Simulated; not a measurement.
`[CH3][AlH][GeH2][CH3]` + `C[SiH2]S[SiH3]` → `[CH3][AlH][SiH2]S[SiH3]` + `[CH3][GeH2][CH3]`  (redistribution)

Computed with an electronic-structure code on PBE0-D4/def2-TZVP structures; ΔE is electronic, products minus reactants. CCSD(T)/CBS adds triple-zeta CCSD(T) − MP2 to the extrapolated MP2 energy (def2 sets, frozen cores). Functionals use def2-TZVPP. B3LYP here is the variant with VWN-RPA as its local correlation; programs differ in this. For Ge outer-core shells are correlated without core-valence functions, which leaves a few kJ/mol of doubt a bond. Scalar relativity is left out up to krypton. One conformer a species, not always the lowest. Close contacts that the SMILES don't draw, and that count in the energies: H···Al 1.98 Å in `[CH3][AlH][SiH2]S[SiH3]`.

CCSD(T)/CBS gives +15.8 kJ/mol.

Another level gave +29.0 kJ/mol. Which?
A. MP2/def2-TZVPP
B. PBE-D4/def2-TZVPP
C. SCS-MP2/def2-TZVPP
D. B3LYP/def2-TZVPP

D. B3LYP 29.0, SCS-MP2/def2-TZVPP 18.7, MP2/def2-TZVPP 14.7, PBE-D4 7.1 kJ/mol.

Largest T1 diagnostic among the species: 0.012.

The D4 term adds −8.4 kJ/mol with B3LYP and −4.5 kJ/mol with PBE0; it sums over pairs of atoms, weighted by their polarisabilities, and B3LYP, whose exchange is more repulsive, gets the larger term. In def2-TZVPP, CCSD(T) changes the Hartree–Fock value by −27.1 kJ/mol (the triples alone add −4.7 kJ/mol) and MP2 changes it by −25.8 kJ/mol.

CCSD(T)/CBS has its own doubt, a few kJ/mol and more with outer-core shells, so smaller differences from it don't rank the levels.

Wall-clock times of runs on species here (11 to 14 atoms): PBE-D4/def2-TZVPP single point (4 runs), 1 to 3.9 s each; PBE0-D4/def2-TZVP vibrational analysis (3 runs), 55 s to 4.2 min each. They ran on 2 to 4 threads of various AMD EPYC and Arm Neoverse processors (where recorded). Some hosts were shared, so the times are rough. The program was a development build.
